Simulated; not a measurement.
Reaction (redistribution): `[CH3][AlH][Cl]` + `CNB(C)N` → `C[NH][Al]([CH3])[Cl]` + `CBN`

Program: an electronic-structure code. Geometries: PBE0-D4/def2-TZVP. ΔE: electronic, gas phase. CCSD(T)/CBS is the MP2 limit (def2-TZVPP, def2-QZVPP) plus CCSD(T) − MP2 in def2-TZVPP, frozen cores. DFT in def2-TZVPP. B3LYP here is the variant with VWN-RPA as its local correlation; programs differ in this. Each species was taken in one conformer, which may not be the lowest.

`[CH3][AlH][Cl]`:

Cartesian coordinates in Å:
```
C -0.515 0.522 0.586
Al 0.563 -0.650 -0.519
Cl 1.000 -0.087 -2.500
H -1.413 0.001 0.935
H -0.827 1.425 0.059
H 0.037 0.822 1.483
H 1.156 -2.034 -0.044
```

`CNB(C)N`:

Cartesian coordinates in Å:
```
C 0.578 -1.592 -0.939
N -0.465 -0.920 -0.211
B -0.419 0.383 0.342
C 0.874 1.285 0.204
N -1.550 0.890 1.032
H 0.273 -1.845 -1.962
H 0.896 -2.519 -0.447
H 1.452 -0.945 -1.010
H -1.304 -1.467 -0.105
H 1.128 1.469 -0.845
H 1.749 0.809 0.657
H 0.752 2.260 0.683
H -2.408 0.385 1.165
H -1.558 1.807 1.437
```

`C[NH][Al]([CH3])[Cl]`:

Cartesian coordinates in Å:
```
C 0.470 1.843 -0.096
N 0.662 0.737 0.817
Al 0.107 -0.929 0.668
C -0.916 -1.610 -0.829
Cl 0.636 -2.192 2.271
H 1.419 2.245 -0.470
H -0.105 1.516 -0.966
H -0.084 2.671 0.362
H 1.190 1.005 1.634
H -0.389 -2.438 -1.312
H -1.109 -0.846 -1.586
H -1.880 -2.002 -0.492
```

`CBN`:

```xyz
9

C    -1.083    0.333   -0.317
B     0.256    0.199    0.489
N     1.297   -0.617    0.056
H    -1.259    1.380   -0.590
H    -1.935    0.048    0.310
H    -1.120   -0.265   -1.231
H     0.426    0.801    1.515
H     2.163   -0.717    0.557
H     1.255   -1.162   -0.789
```

| level | ΔE (kJ/mol) | difference from CCSD(T)/CBS |
| --- | --- | --- |
| PBE-D4 | -6.7 | 3.3 |
| r2SCAN-D4 | -9.6 | 0.4 |
| B3LYP-D4 | -9.7 | 0.3 |
| ωB97X-V | -6.8 | 3.2 |
| B2PLYP | -11.9 | -1.9 |
| PBE | -7.6 | 2.4 |
| B3LYP | -10.9 | -0.9 |
| MP2/def2-TZVPP | -11.8 | -1.8 |
| SCS-MP2/def2-TZVPP | -12.6 | -2.6 |
| CCSD(T)/def2-TZVPP | -10.7 | -0.7 |
| HF/def2-QZVPP | -7.4 | 2.6 |
| MP2/def2-QZVPP | -11.4 | -1.4 |
| SCS-MP2/def2-QZVPP | -12.3 | -2.3 |
| HF/CBS(def2) | -7.5 | 2.5 |
| MP2/CBS(def2) | -11.0 | -1.0 |
| CCSD/CBS(def2) | -9.4 | 0.6 |
| CCSD(T)/CBS | -10.0 | 0 |

Largest T1 diagnostic among the species: 0.011.

In def2-TZVPP, CCSD(T) changes the Hartree–Fock value by −3.5 kJ/mol (the triples alone add −0.5 kJ/mol) and MP2 changes it by −4.5 kJ/mol.

CCSD(T)/CBS has its own doubt, a few kJ/mol and more with outer-core shells, so smaller differences from it don't rank the levels.

Wall-clock times of runs on species here (7 to 14 atoms): PBE-D4/def2-TZVPP single point (4 runs), 1.9 to 3.3 s each; B3LYP-D4/def2-TZVPP single point (4 runs), 2.5 to 6.5 s each; r2SCAN-D4/def2-TZVPP single point (4 runs), 3.2 to 6.5 s each; PBE0-D4/def2-TZVP relaxation (4 runs), 8 to 55 s each; MP2/def2-QZVPP single point (4 runs), 11 to 29 s each; CCSD(T)/def2-TZVPP single point (4 runs), 16 s to 3.9 min each. They ran on 2 to 4 threads of Arm Neoverse V1 (where recorded). Some hosts were shared, and the program was a development build.
